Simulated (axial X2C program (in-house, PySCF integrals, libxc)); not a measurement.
**FrP⁻: properties at the nuclei**

Calculated with an in-house all-electron X2C program for linear molecules (integrals from PySCF): two-component X2C with atomic mean-field Coulomb and Gaunt terms, Gaussian nuclei, basis Fr dyall-acv3z, P dyall-av3z with contracted cores.

R = 3.518 Å (near the PBE0 minimum at charge -1 of the determinant lowest at the starting distance; the state shown can have its own minimum elsewhere).

Input and command:
```json
{"zs": [87, 15], "q": -1, "bas": ["dyall-acv3z", "dyall-av3z"], "r0": 3.2, "levels": ["PBE0", "HF", "B3LYP", "PBE50", "r2SCAN"], "nst": 3}
```
```bash
python soeom.py task.json out
```

Keys: zs atomic numbers; q charge; bas basis sets; r0 starting distance in Å; levels methods; nst determinants followed.

Determinant lowest in the PBE0 search, Ω = 3/2 (⟨Sz⟩ = 1.50, ⟨Lz⟩ = 0.00 at PBE0), spin on the atoms Fr 0.47, P 1.03:

| level | Eeff magnitude (GV/cm) | Ws magnitude Fr (kHz) | A∥/gI Fr (MHz) | qzz Fr (a.u.) | A∥/gI P (MHz) | qzz P (a.u.) |
| --- | --- | --- | --- | --- | --- | --- |
| PBE0 | 24.8 | 21.9 | 722 | -3.08 | -115 | -2.03 |
| HF | 20.5 | 18.1 | 493 | -3.58 | -109 | -2.11 |
| B3LYP | 28 | 24.6 | 838 | -3.02 | -93.9 | -2.03 |
| PBE50 | 24.7 | 21.8 | 757 | -3.30 | -114 | -2.09 |
| r2SCAN | 27.2 | 24.2 | 762 | -3.09 | -82.5 | -2.03 |

Eeff is the effective electric field on the electron electric dipole moment in this Ω state and Ws the scalar–pseudoscalar constant of the nucleus named (defined with the proton number Z and per Ω); A∥ (defined per Ω) follows by multiplying with gI = μI/(I μN); qzz is the electric field gradient, eQq0 = 234.96 MHz × Q/barn × qzz. The operators were transformed with the bare-nucleus X2C matrices; with these basis sets, hyperfine constants and field gradients can be off by tens of per cent, and where levels differ in sign neither size nor sign is settled.

**Question.** With gI(31P) = 2.2632 (g factors from the IAEA table of nuclear moments by Stone), turn the PBE0 values of the first state into constants in MHz.

**Answer.** A∥(31P) = -115 × 2.2632 = -260 MHz.

Each state is one determinant with collinear spin, which with several unpaired electrons need not be a pure state. Unrestricted Hartree–Fock can overshoot spin polarisation at the nuclei. For an anion, determinants above electron detachment, or with a positive highest level, are held by the basis set. This is the top spin component of a Σ state; components of lower Ω are not single determinants and can lie lower. With several open shells hyperfine constants can be off by a factor of several. States lie within half an eV, so the first need not be the ground state. Further determinants of the search, some of them spin-mixed, are not shown.

Cost: the calculation behind this (2 atoms in its input) took 20 s on one thread of Arm Neoverse N1. The host was shared with other jobs.
